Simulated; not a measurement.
Reactions of `[BH2][AlH][CH3]`.

Calculated with an electronic-structure code (gas phase, PBE0-D4/def2-TZVP geometries, no zero-point term in ΔE). CCSD(T)/CBS is the MP2 limit (def2-TZVPP, def2-QZVPP) plus CCSD(T) − MP2 in def2-TZVPP, frozen cores. This one scheme is used for every species. Elements past krypton have def2 core potentials. For I, Sn outer-core shells are correlated without core-valence functions, which leaves a few kJ/mol of doubt a bond. Each species was taken in one conformer, which may not be the lowest. Close contacts that the SMILES don't draw, and that count in the energies: S···Al 2.56 Å in `[F][AlH][CH2][SiH2]S`.

```
                                                                              reaction  CCSD(T)/CBS(def2) (kcal/mol)
`[BH2][AlH][CH3]` + `[F][AlH][CH2][SiH2]S` → `[CH3][AlH][BH]S` + `[F][AlH][CH2][SiH3]`                          -3.3
       `[BH2][AlH][CH3]` + `O[Si]1([SnH3])CO1` → `[CH3][AlH][BH]O` + `[SnH3][SiH]1CO1`                             ?
                   `[BH2][AlH][CH3]` + `[SiH3]C(Cl)I` → `[BH2][AlH][SiH3]` + `CC(Cl)I`                           3.7
            `[BH2][AlH][CH3]` + `CN[SiH2][SiH3]` → `BN(C)[SiH2][SiH3]` + `[CH3][AlH2]`                         -44.1
```

Problem. Fill in the missing values. (An estimate is asked.)

Solution. Computed: `[BH2][AlH][CH3]` + `O[Si]1([SnH3])CO1` → `[CH3][AlH][BH]O` + `[SnH3][SiH]1CO1`: -6.4 kcal/mol.

Largest T1 diagnostic: 0.015, for `[SnH3][SiH]1CO1`.

Wall times of runs on species here (7 to 15 atoms): PBE0-D4/def2-TZVPP single point (13 runs), 1.2 to 4.6 s each on 2 to 4 threads; CCSD(T)/def2-QZVPP single point, 6.2 min on 2 threads. They ran on various AMD EPYC, Arm Neoverse and Intel Xeon processors (where recorded). Some hosts were shared with other jobs. The program was a development build.
